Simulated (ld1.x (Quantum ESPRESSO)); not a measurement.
# Building the RRKJ potential for Es (Z = 99) (PBE, fully relativistic).

The input file (ld1.x (Quantum ESPRESSO) 7.5):

```
&input
   title='Es', zed=99., rel=2, dft='PBE', iswitch=3,
   config='[Rn] 5f11 6d0 7s2 7p0', rel_dist='average',
   nld=7, rlderiv=3.70, eminld=-6.0, emaxld=5.0, deld=0.02
 /
 &inputp
   pseudotype=2, tm=.false., rho0=0.005, lloc=-1, rcloc=2.00,
   nlcc=.true., new_core_ps=.true., rcore=0.70,
   file_pseudopw='Es.UPF', file_wfcaegen='ae.wfc', file_wfcncgen='nc.wfc', file_beta='beta', file_chi='chi'
 /
4
6S  1  0   2.00   0.00  1.45  1.45  0.0
6P  2  1   6.00   0.00  2.80  2.80  0.0
6D  3  2   0.00   0.00  3.40  3.40  0.0
5F  4  3  11.00   0.00  1.45  1.45  0.0
 &test
   configts(1)='5f11 6s2 6p6 6d0 7s2 7p0'
 /
```

Command:

```bash
ld1.x < Es.in > Es.out
```

Resulting log (shortened: banner, matrices, multipoles, cross overlaps and the repeated all-electron block are left out):

```
[... start of the log left out ...]
      Wfc   6P  rcut= 2.801  Estimated cut-off energy=       23.57 Ry
      This function has    0 nodes for 0 < r <    2.801

      Wfc   6D  rcut= 3.421  Estimated cut-off energy=       19.83 Ry
      This function has    0 nodes for 0 < r <    3.421

      Wfc   6D  rcut= 3.421  Estimated cut-off energy=       19.74 Ry
      This function has    0 nodes for 0 < r <    3.421

      Wfc   5F  rcut= 1.462  Estimated cut-off energy=      139.08 Ry
      This function has    0 nodes for 0 < r <    1.462

      Wfc   5F  rcut= 1.462  Estimated cut-off energy=      138.89 Ry
      This function has    0 nodes for 0 < r <    1.462

       Warning: n=2, l=0 expected 1 nodes, found 2
       Setting wfc to zero for this iteration
       (This warning will only be printed once per wavefunction)

     ------------------- End of pseudopotential generation -------------------

 classical turning point too close to mesh           7           0          -1
 classical turning point too close to mesh           7           1           1
 classical turning point too close to mesh           7           1          -2
     Computing logarithmic derivative in   3.71044
     Message from routine compute phi:
     negative determinant

      ld=  -0.113041 f2ae -0.142180 faenor  0.470687

 %%%%%%%%%%%%%%%%%%%%%%%%%%%%%%%%%%%%%%%%%%%%%%%%%%%%%%%%%%%%%%%%%%%%%%%%%%%%%%
     Error in routine run_pseudo (1):
     Errors in PS-KS equation
 %%%%%%%%%%%%%%%%%%%%%%%%%%%%%%%%%%%%%%%%%%%%%%%%%%%%%%%%%%%%%%%%%%%%%%%%%%%%%%

     stopping ...
```

The run stopped because the pseudo-atom solver did not find the valence states with the expected number of nodes, which is the usual sign of a ghost state.

The run took about 0.69 s on one core of a shared server CPU.
